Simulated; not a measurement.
Reactions of C$_{2}$H$_{7}$NSi (`C=N[SiH2]C`).

Gas-phase electronic energies from the program, PBE0-D4/def2-TZVP geometries. CBS: MP2 limit from def2 TZ/QZ plus the TZ coupled-cluster correction, frozen cores. This one scheme is used for every species. DFT in def2-TZVPP. def2 core potentials past Kr. For Br, Ga, Sb outer-core shells are correlated without core-valence functions, which leaves a few kJ/mol of doubt a bond. Scalar relativity is left out up to krypton. Each species was taken in one conformer, which may not be the lowest.

```json
{"reaction": "`C=N[SiH2]C` + CH₃NH₂ → `C=N[SiH2]NC` + CH₄", "ωB97X-V (eV)": "-0.64", "PBE0-D4 (eV)": "-0.61", "HF/CBS(def2) (eV)": "-0.68"}
{"reaction": "`C=N[SiH2]C` + `[SbH3]` → `C=N[SiH2][SbH2]` + CH₄", "ωB97X-V (eV)": "-0.36", "PBE0-D4 (eV)": "-0.47", "HF/CBS(def2) (eV)": "-0.25"}
{"reaction": "`C=N[SiH2]C` + HBr → `C[SiH2]Br` + `C=N`", "ωB97X-V (eV)": "-0.62", "PBE0-D4 (eV)": "-0.65", "HF/CBS(def2) (eV)": "-0.63"}
{"reaction": "`C=N[SiH2]C` + `C#CC` → `CC#C[SiH2]C` + `C=N`", "ωB97X-V (eV)": "-0.02", "PBE0-D4 (eV)": "-0.06", "HF/CBS(def2) (eV)": "0.02"}
{"reaction": "`C=N[SiH2]C` + `C=C(O)F` → `C=C(F)O[SiH2]C` + `C=N`", "ωB97X-V (eV)": "-0.58", "PBE0-D4 (eV)": "-0.51", "HF/CBS(def2) (eV)": "-0.62"}
{"reaction": "`C=N[SiH2]C` + `CN[SiH3]` → `C[SiH2]N(C)[SiH3]` + `C=N`", "ωB97X-V (eV)": "-0.18", "PBE0-D4 (eV)": "-0.18", "HF/CBS(def2) (eV)": "-0.08"}
{"reaction": "`C=N[SiH2]C` + `S[SiH2][GaH2]` → `C[SiH2]S[SiH2][GaH2]` + `C=N`", "ωB97X-V (eV)": "-0.32", "PBE0-D4 (eV)": "-0.40", "HF/CBS(def2) (eV)": "-0.04"}
```

Give the CCSD(T)/CBS values in the same order. (Estimate.)

The calculation gave: -0.65, -0.45, -0.64, -0.04, -0.58, -0.22, -0.37 eV.

Largest T1 diagnostic: 0.014, for `C=N[SiH2][SbH2]`.

Wall-clock times of runs on species here (2 to 16 atoms): PBE0-D4/def2-TZVPP single point (17 runs), 0.25 to 6.5 s each on 2 to 4 threads, plus one NVIDIA H100 GPU for 3 of the runs; PBE0-D4/def2-TZVP vibrational analysis (13 runs), 1.7 s to 2.8 min each on 2 to 4 threads, plus one NVIDIA H100 GPU for 2 of the runs. They ran on various AMD EPYC and Arm Neoverse processors (where recorded). Some hosts and some GPUs were shared, so the times are rough. The program was a development build.
